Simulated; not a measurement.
Consider the ligand exchange at the Al–N bond: `C[N]([AlH2])[AlH2]` + ethylmethylamine → `CC[N](C)[AlH2]` + `C[NH][AlH2]`.

Gas-phase electronic energies from the program, PBE0-D4/def2-TZVP geometries. CBS: MP2 limit from def2 TZ/QZ plus the TZ coupled-cluster correction, frozen cores. DFT in def2-TZVPP. Each species was taken in one conformer, which may not be the lowest.

| level | ΔE (kJ/mol) |
| --- | --- |
| PBE | -10.2 |
| BLYP | -9.2 |
| PBE0 | -7.5 |
| CAM-B3LYP | -8.7 |

Q: What does CCSD(T)/CBS give? (An estimate is asked.)

A: Computed: -7.5 kJ/mol. The listed levels differ from it by -2.7, -1.7, 0.0, -1.2 kJ/mol.

Largest T1 diagnostic among the species: 0.012.

Leaving LDA and LC-ωPBE aside and taking each functional with its dispersion term where it has one, the values, not all of them listed here, spread over 6.1 kJ/mol, from BLYP-D4 to PBE-QIDH. LDA lies −7.5 kJ/mol from PBE without D4. In def2-TZVPP, CCSD(T) changes the Hartree–Fock value by −7.6 kJ/mol (the triples alone add −0.8 kJ/mol) and MP2 changes it by −7.7 kJ/mol. From BLYP to BHLYP (50 % exact exchange), in def2-TZVPP and without D4, ΔE moves by +3.5 kJ/mol.

CCSD(T)/CBS has its own doubt, a few kJ/mol and more with outer-core shells, so smaller differences from it don't rank the levels.

Wall times of runs on species here (9 to 15 atoms): BLYP-D4/def2-TZVPP single point (4 runs), 1.7 to 3.3 s each; CCSD(T)/def2-TZVPP single point (4 runs), 20 s to 8.3 min each. They ran on 2 to 4 threads of Arm Neoverse V1 (where recorded). Some hosts were shared, so the times are rough. The program was a development build.
